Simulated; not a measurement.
Q: Name a neutral molecule of B, C, Cl, F and H with size of the dipole moment (ωB97M-V/def2-TZVPP) between 1.70 and 2.00 D and size of the dipole moment (PBE/def2-TZVPP) between 1.55 and 1.85 D (PBE0-D4/def2-TZVP geometry).

A: `C=C(C)B(F)Cl` (1.86 D, 1.81 D); `FCBCl` (1.96 D, 1.77 D); `FB1CB1Cl` (1.79 D, 1.85 D); `FB1CC1Cl` (1.90 D, 1.82 D); `FB(Cl)CCl` (1.79 D, 1.68 D). Other molecules can fit too; these were computed, each in one conformer that needn't be the lowest.

Wall-clock times of runs on species here: PBE0-D4/def2-TZVP vibrational analysis (5 runs), 77 s to 3.8 min each. They ran on 2 to 4 threads of Arm Neoverse V1 (where recorded). Some shared hosts; development build.
